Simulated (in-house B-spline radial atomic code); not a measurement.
## Response and correlation of Rn6+

Closed shell [Xe] 4f14 5d10 6s2. Computed with an all-electron radial atomic-structure program (B-spline basis): Dirac-Hartree-Fock, relativistic RPA (time-dependent Dirac-Hartree-Fock) for the response and second-order many-body perturbation theory for correlation, no-pair Dirac-Coulomb Hamiltonian, finite nucleus.

```
multipole (bohr³, bohr⁵, bohr⁷)  uncoupled  coupled RPA
                         dipole     5.8877       5.2621
                     quadrupole     7.0197            ?
                       octupole     28.817       34.985
```

(1) What is the coupled quadrupole polarisability?

(2) Which subshells carry the dipole polarisability?

(3) What does the dipole shielding factor come to?

Dipole polarisability at imaginary frequency:

| u (Eh) | α(iu) (bohr³) |
| --- | --- |
| 0 | 5.262 |
| 0.926 | 2.821 |
| 2.78 | 1.134 |
| 5.56 | 0.4881 |
| 9.26 | 0.2344 |
| 18.5 | 0.08345 |
| 37 | 0.02846 |
| 92.6 | 0.005896 |

(4) What dispersion coefficients follow for two such ions (the dispersion part alone)?

Lowest J = 1 odd-parity excitations:

```
energy (eV)  oscillator strength  leading channel  weight
     11.639                0.114     6s1/2 → p1/2   0.937
     20.447                 1.64     6s1/2 → p3/2   0.908
     48.039               0.0761     6s1/2 → p1/2   0.973
     49.726                0.108     5d3/2 → p1/2   0.835
     50.339                0.129     6s1/2 → p3/2   0.933
     51.682                0.899     5d5/2 → p3/2   0.794
     55.901                0.133     5d3/2 → p3/2   0.954
     63.007               0.0371     6s1/2 → p1/2   0.992
```

For an outer ns² shell RPA puts the lowest triplet far too low, and second order misses the ns²-np² near-degeneracy.

Second-order correlation energy by the highest angular momentum of the excited pair (hartree): s -0.03509, p -0.3197, d -0.8212, f -1.858, g -1.521, h -0.5524, i -0.2547, k -0.1283.

(5) What is the second-order correlation energy at the partial-wave limit?

Answers

(1) 8.1365 atomic units, +16 % against the uncoupled value.

(2) 6s1/2 84.7 %, 5d5/2 9.5 %, 5d3/2 5.9 %.

(3) The dipole shielding factor is 0.928, against the exact N/Z = 80/86 = 0.930 of the non-relativistic theorem.

(4) C6 = (3/π)∫α(iu)²du = 23.48 hartree·bohr⁶ and C8 = 226.8 hartree·bohr⁸.

(5) The listed waves sum to -5.4896 hartree; extrapolating the increments as (l + 1/2)⁻⁴ gives -5.752 hartree, -1.96 eV per electron.

The calculation behind this took 14 s (wall time) on one thread (processor not recorded).
